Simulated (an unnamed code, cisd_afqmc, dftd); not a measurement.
System: AlO, charge 0, doublet. AlO (SMILES [O]=[Al], doublet).
B3LYP-D3(BJ)/def2-TZVP minimum from the unnamed code:
```
Al
O 1 1.6274
```
Charge 0, spin multiplicity 2.

Property: enthalpy of formation at 298 K (by atomisation, with harmonic B3LYP-D3(BJ) thermal terms and the atoms' measured values of the G2/97 table; no spin-orbit terms), in kcal/mol. UHF or UKS for unpaired electrons; spin-orbit terms are left out. Cores are frozen in correlated methods. Rows without X2C or -DK are non-relativistic. The Monte Carlo rows (phaseless AFQMC, CISD trial, step 0.005/hartree) carry one-sigma bars that omit the constraint's bias. Outlying blocks are dropped, and bars are widened where a walk drifts. Over all cases where full CI ran beside it in this data, AFQMC minus full CI had a median of +0.1 mEh and passed +0.4 mEh in a tenth of the cases. CBS(X,Y): correlation extrapolated as X^-3, Hartree-Fock from the larger set (Q,5: extrapolated as (X+1)exp(-9√X)). A bracket is a step between two methods taken in the basis named. Functionals run without relativity, which enters their misses. Double hybrids freeze cores in their MP2 part. '+ core + X2C': CCSD(T) terms for core correlation (cc-pwCVTZ, 1s frozen past Ne) and scalar relativity (cc-pVTZ-DK). Where a partner has so few electrons that a lower coupled-cluster level is exact, that level stands in. The UHF reference of AlO ([O]=[Al], doublet) is spin-contaminated (<S^2> up to 0.06 over the pure value in the sets run). The determinant of AlO ([O]=[Al], doublet) is a saddle point of the SCF energy; a lower one exists, which strains HF and MP2.

| level | program | enthalpy of formation at 298 K (kcal/mol) | difference against the last row |
|---|---|---|---|
| CAM-B3LYP/def2-TZVPD | unnamed code | 19.4 | 3.8 |
| B2PLYP-D4/def2-TZVPD | unnamed code + dftd4 | 17.5 | 1.9 |
| MP2/CBS(cc-pV(T+d)Z,cc-pV(Q+d)Z) | unnamed code | 24.8 | 9.2 |
| CCSD(T)/cc-pV(T+d)Z | unnamed code | 25.7 | 10.1 |
| CCSDT(Q)/cc-pV(D+d)Z | unnamed code | 36.1 | 20.5 |
| CCSDT(Q)/cc-pV(T+d)Z | unnamed code | 22.7 | 7.1 |
| CCSD(T)/CBS(cc-pV(Q+d)Z,cc-pV(5+d)Z) + [AFQMC/CISD - CCSD(T)]/cc-pV(T+d)Z + core + X2C | unnamed code + cisd_afqmc | 17.1 ± 0.3 | 1.5 |
| CCSD(T)/CBS(cc-pV(Q+d)Z,cc-pV(5+d)Z) + [CCSDT(Q) - CCSD(T)]/cc-pV(T+d)Z + core + X2C | unnamed code | 14.9 | -0.7 |
| CCSD(T)/CBS(cc-pV(Q+d)Z,cc-pV(5+d)Z) + [CCSDT(Q) - CCSD(T)]/cc-pV(Q+d)Z + [CCSDTQ - CCSDT(Q)]/cc-pV(D+d)Z + core + X2C | unnamed code | 15.6 | 0.0 |
